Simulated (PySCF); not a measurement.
H₃Al, triplet, at a GFN2-xTB geometry (such geometries of metal compounds can be far from the true shape) (a higher spin typed on purpose: for a closed-shell molecule this is an excited state); CCSD/STO-3G run with PySCF.

This input is right and runs as meant.

Input for PySCF:
```python
from pyscf import gto, scf, cc

mol = gto.M(
    atom='''
Al   -0.008521    0.116017    0.094059
H     0.592355   -1.441775    0.613279
H    -0.412095    1.227768   -0.982922
H    -0.069489   -1.294210   -0.853122
''',
    basis='sto-3g',
    charge=0,
    spin=2,
    verbose=4,
)

mf = scf.UHF(mol)
mf.kernel()

mycc = cc.CCSD(mf)
mycc.kernel()
print('E(CCSD) = %.10f' % mycc.e_tot)
```

It converges to -240.53785 Eh.

Edit:
```diff
 mf = scf.UHF(mol)
+mf.max_cycle = 2
 mf.kernel()
```

Predict the outcome of the edited job.

The correlated step ran on an unconverged SCF. The run doesn't converge: `SCF not converged.`.

Edit:
```diff
     basis='sto-3g',
-    charge=0,
+    charge=1,
     spin=2,
```

Predict the outcome of the edited job.

The charge was typed as 1. The program stops before any SCF cycle: `RuntimeError: Electron number 15 and spin 2 are not consistent`.

Edit:
```diff
     atom='''
-Al   -0.008521    0.116017    0.094059
-H     0.592355   -1.441775    0.613279
-H    -0.412095    1.227768   -0.982922
-H    -0.069489   -1.294210   -0.853122
+Al   -0.01610209    0.21923968    0.17774554
+H     1.11938808   -2.72455960    1.15892880
+H    -0.77874621    2.32014596   -1.85745368
+H    -0.13131467   -2.44570215   -1.61216708
 ''',
```

What happens when this is run?

Coordinates in bohr were typed where the program reads ångström. The run ends without an error, but with the wrong result: -240.31571 Eh against -240.53785 Eh for the correct input (139.4 kcal/mol). Signs: nuclear repulsion 6.87 Eh in place of 12.98 Eh; <S^2> 2.83 in place of 2.04.
